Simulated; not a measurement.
Results of a calculation; reference values are marked as such.
All-electron atom: the rutherfordium ion Rf3+ in [Rn] 5f14 7s1.

Level of theory: non-relativistic Kohn-Sham, PBE, spin-polarised, spherical densities, point nucleus; open shells are filled with parallel spins first (spin-orbit coupling, left out, can overturn this in heavy ions); relativity is left out, which matters for an element this heavy (a radial shooting solver on a logarithmic mesh with Libxc functionals).

Energy parts (hartree):
| part | energy |
|---|---|
| total | -34340.0082 |
| kinetic | 34333.9707 |
| electron-nucleus | -81386.5055 |
| Hartree | 13244.8636 |
| exchange-correlation | -532.3370 |

Orbitals (lengths in bohr, moments of r in powers of bohr; r(max) is where P^2 peaks):
[
 {"orbital": "1s up", "occ.": "1", "eigenvalue (hartree)": "-4763.202", "<r^2>": "0.0002819", "r(max)": "0.009651"},
 {"orbital": "1s down", "occ.": "1", "eigenvalue (hartree)": "-4763.202", "<r^2>": "0.0002819", "r(max)": "0.009651"},
 {"orbital": "2s up", "occ.": "1", "eigenvalue (hartree)": "-847.6240", "<r^2>": "0.004288", "r(max)": "0.05204"},
 {"orbital": "2s down", "occ.": "1", "eigenvalue (hartree)": "-847.6238", "<r^2>": "0.004288", "r(max)": "0.05204"},
 {"orbital": "2p up", "occ.": "3", "eigenvalue (hartree)": "-823.5197", "<r^2>": "0.003138", "r(max)": "0.04021"},
 {"orbital": "2p down", "occ.": "3", "eigenvalue (hartree)": "-823.5195", "<r^2>": "0.003138", "r(max)": "0.04021"},
 {"orbital": "3s up", "occ.": "1", "eigenvalue (hartree)": "-222.9497", "<r^2>": "0.02536", "r(max)": "0.1396"},
 {"orbital": "3s down", "occ.": "1", "eigenvalue (hartree)": "-222.9495", "<r^2>": "0.02536", "r(max)": "0.1396"},
 {"orbital": "3p up", "occ.": "3", "eigenvalue (hartree)": "-210.8275", "<r^2>": "0.02299", "r(max)": "0.1304"},
 {"orbital": "3p down", "occ.": "3", "eigenvalue (hartree)": "-210.8273", "<r^2>": "0.02299", "r(max)": "0.1304"},
 {"orbital": "3d up", "occ.": "5", "eigenvalue (hartree)": "-188.1718", "<r^2>": "0.01719", "r(max)": "0.1011"},
 {"orbital": "3d down", "occ.": "5", "eigenvalue (hartree)": "-188.1716", "<r^2>": "0.01719", "r(max)": "0.1011"},
 {"orbital": "4s up", "occ.": "1", "eigenvalue (hartree)": "-60.53925", "<r^2>": "0.1091", "r(max)": "0.2996"},
 {"orbital": "4s down", "occ.": "1", "eigenvalue (hartree)": "-60.53890", "<r^2>": "0.1091", "r(max)": "0.2996"},
 {"orbital": "4p up", "occ.": "3", "eigenvalue (hartree)": "-54.69537", "<r^2>": "0.1081", "r(max)": "0.2953"},
 {"orbital": "4p down", "occ.": "3", "eigenvalue (hartree)": "-54.69502", "<r^2>": "0.1081", "r(max)": "0.2953"},
 {"orbital": "4d up", "occ.": "5", "eigenvalue (hartree)": "-43.73294", "<r^2>": "0.1041", "r(max)": "0.2813"},
 {"orbital": "4d down", "occ.": "5", "eigenvalue (hartree)": "-43.73259", "<r^2>": "0.1041", "r(max)": "0.2813"},
 {"orbital": "4f up", "occ.": "7", "eigenvalue (hartree)": "-28.34797", "<r^2>": "0.09130", "r(max)": "0.2331"},
 {"orbital": "4f down", "occ.": "7", "eigenvalue (hartree)": "-28.34766", "<r^2>": "0.09130", "r(max)": "0.2331"},
 {"orbital": "5s up", "occ.": "1", "eigenvalue (hartree)": "-14.26979", "<r^2>": "0.4333", "r(max)": "0.5966"},
 {"orbital": "5s down", "occ.": "1", "eigenvalue (hartree)": "-14.26919", "<r^2>": "0.4333", "r(max)": "0.5967"},
 {"orbital": "5p up", "occ.": "3", "eigenvalue (hartree)": "-11.82774", "<r^2>": "0.4628", "r(max)": "0.6089"},
 {"orbital": "5p down", "occ.": "3", "eigenvalue (hartree)": "-11.82709", "<r^2>": "0.4628", "r(max)": "0.6090"},
 {"orbital": "5d up", "occ.": "5", "eigenvalue (hartree)": "-7.45371", "<r^2>": "0.5445", "r(max)": "0.6374"},
 {"orbital": "5d down", "occ.": "5", "eigenvalue (hartree)": "-7.45288", "<r^2>": "0.5444", "r(max)": "0.6374"},
 {"orbital": "5f up", "occ.": "7", "eigenvalue (hartree)": "-2.13791", "<r^2>": "0.9125", "r(max)": "0.7158"},
 {"orbital": "5f down", "occ.": "7", "eigenvalue (hartree)": "-2.13620", "<r^2>": "0.9106", "r(max)": "0.7157"},
 {"orbital": "6s up", "occ.": "1", "eigenvalue (hartree)": "-2.81825", "<r^2>": "2.144", "r(max)": "1.266"},
 {"orbital": "6s down", "occ.": "1", "eigenvalue (hartree)": "-2.81353", "<r^2>": "2.136", "r(max)": "1.266"},
 {"orbital": "6p up", "occ.": "3", "eigenvalue (hartree)": "-2.11386", "<r^2>": "2.637", "r(max)": "1.372"},
 {"orbital": "6p down", "occ.": "3", "eigenvalue (hartree)": "-2.10709", "<r^2>": "2.618", "r(max)": "1.371"},
 {"orbital": "7s up", "occ.": "1", "eigenvalue (hartree)": "-0.88634", "<r^2>": "11.04", "r(max)": "2.942"},
 {"orbital": "7s down", "occ.": "0", "eigenvalue (hartree)": "-0.84664", "<r^2>": "10.66", "r(max)": "2.908"}
]

The highest occupied level is 7s up at -24.119 eV. Spin moment in Bohr magnetons: 1. The electron density at the nucleus is 8.153e+05 e/bohr^3. The spin density at the nucleus is 24.41 e/bohr^3 (1s 0.04, 2s 0.01, 3s 0.01, 4s 0.00, 5s 0.00, 6s -0.39, 7s 24.74). Virial ratio -V/T = 2.00018. Summed over all electrons, <r^2> = 56.51 bohr^2, which gives a Langevin (diamagnetic) susceptibility term of -44.8 x 10^-6 cm^3/mol. The density falls to 0.001 e/bohr^3 at r = 4.14 bohr.

The run behind this needed 0.26 s on one thread (processor not recorded).
